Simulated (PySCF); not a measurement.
## The 46-electron isoelectronic series, spin-free X2C

Calculated with PySCF 2.14 from differences of total energies of unrestricted determinants, without spin-orbit coupling. Each ion has its own even-tempered basis scaled to its charge (22s16p11d5f4g for the first); frozen: nothing. Ionisation energies in eV.

```json
{"ion": "Xe⁸⁺", "configuration": "[Kr] 4d10 (1S)", "UHF": "178.86", "NIST (with spin-orbit, Breit and QED)": "179.84 ± 0.12"}
{"ion": "Hf²⁶⁺", "configuration": "[Kr] 4d10 (1S)", "UHF": "1008.1", "NIST (with spin-orbit, Breit and QED)": "1002 ± 4 (t)"}
{"ion": "Pt³²⁺", "configuration": "[Kr] 4d10 (1S)", "UHF": "1411.8", "NIST (with spin-orbit, Breit and QED)": "1402 ± 4 (t)"}
{"ion": "Po³⁸⁺", "configuration": "[Kr] 4d10 (1S)", "UHF": "1878.7", "NIST (with spin-orbit, Breit and QED)": "1865 ± 4 (t)"}
{"ion": "Ra⁴²⁺", "configuration": "[Kr] 4d10 (1S)", "UHF": "2225.6", "NIST (with spin-orbit, Breit and QED)": "2208 ± 4 (t)"}
{"ion": "U⁴⁶⁺", "configuration": "[Kr] 4d10 (1S)", "UHF": "2601.1", "NIST (with spin-orbit, Breit and QED)": "2578 ± 4 (t)"}
{"ion": "Cm⁵⁰⁺", "configuration": "[Kr] 4d10 (1S)", "UHF": "3005.3", "NIST (with spin-orbit, Breit and QED)": "2976 ± 4 (t)"}
{"ion": "Cf⁵²⁺", "configuration": "[Kr] 4d10 (1S)", "UHF": "3218.2", "NIST (with spin-orbit, Breit and QED)": "3186 ± 4 (t)"}
{"ion": "Fm⁵⁴⁺", "configuration": "[Kr] 4d10 (1S)", "UHF": "3438.4", "NIST (with spin-orbit, Breit and QED)": "3403 ± 5 (t)"}
{"ion": "Lr⁵⁷⁺", "configuration": "[Kr] 4d10 (1S)", "UHF": "3782.2", "NIST (with spin-orbit, Breit and QED)": "3741 ± 6 (t)"}
{"ion": "Bh⁶¹⁺", "configuration": "[Kr] 4d10 (1S)", "UHF": "4266.7", "NIST (with spin-orbit, Breit and QED)": "4216 ± 12 (t)"}
{"ion": "Mt⁶³⁺", "configuration": "[Kr] 4d10 (1S)", "UHF": "4520.0", "NIST (with spin-orbit, Breit and QED)": "4464 ± 19 (t)"}
```

(1) Interpolate the row of Db⁵⁹⁺.

Each ion has its own basis, so a series isn't perfectly smooth.

NIST values marked (s) are semi-empirical, (t) theoretical. Open shells are high-spin determinants of the terms that Hund's rules give.

Spin-orbit coupling of the open shells is absent from the calculated values and included in NIST's; it grows fast with Z.

Answers

(1) configuration [Kr] 4d10 (1S); UHF 4020.8; NIST (with spin-orbit, Breit and QED) 3975 ± 7 (t).
